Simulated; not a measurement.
Results of a calculation; reference values are marked as such.
Task: The mean radii <r> (bohr) of the occupied orbitals of an atom or ion are listed with their occupations. Code: a radial shooting solver on a logarithmic mesh with Libxc functionals. Model: scalar-relativistic Kohn-Sham, SCAN, spin-polarised, spherical densities, finite nucleus; meta-GGA in the generalised Kohn-Sham scheme; Fermi nuclear charge, rms radius of each element as measured or else 0.836 A^(1/3) + 0.57 fm.

| orbital | occ. | <r> |
|---|---|---|
| 1s down | 1 | 0.01260 |
| 1s up | 1 | 0.01260 |
| 2s up | 1 | 0.05282 |
| 2s down | 1 | 0.05282 |
| 2p up | 3 | 0.04999 |
| 2p down | 3 | 0.04999 |
| 3s up | 1 | 0.1364 |
| 3s down | 1 | 0.1364 |
| 3p up | 3 | 0.1419 |
| 3p down | 3 | 0.1419 |
| 3d up | 5 | 0.1295 |
| 3d down | 5 | 0.1295 |
| 4s up | 1 | 0.2937 |
| 4s down | 1 | 0.2937 |
| 4p up | 3 | 0.3184 |
| 4p down | 3 | 0.3184 |
| 4d up | 5 | 0.3297 |
| 4d down | 5 | 0.3296 |
| 4f up | 7 | 0.3216 |
| 4f down | 7 | 0.3215 |
| 5s up | 1 | 0.6026 |
| 5s down | 1 | 0.6015 |
| 5p up | 3 | 0.6792 |
| 5p down | 3 | 0.6784 |
| 5d up | 5 | 0.7863 |
| 5d down | 5 | 0.7872 |
| 6s up | 1 | 1.318 |
| 6s down | 1 | 1.331 |
| 6p up | 3 | 1.623 |
| 6p down | 3 | 1.634 |
| 5f up | 7 | 1.149 |
| 5f down | 1 | 1.174 |

Name the element and its charge. Open shells, if any, are filled with parallel spins first.

Result: Z = 97, berkelium, charge +3: Bk3+ in [Rn] 5f8. The 1s radius gives Z: for a bare nucleus <r> = (2 gamma + 1)/(2Z) with gamma = sqrt(1 - (Z/c)^2), 0.01244 bohr for Z = 97, and screening makes it slightly larger (0.01260 here). The occupations add up to 94, and the charge is Z minus that.

The calculation behind this took 0.31 s of wall time on one thread (processor not recorded).
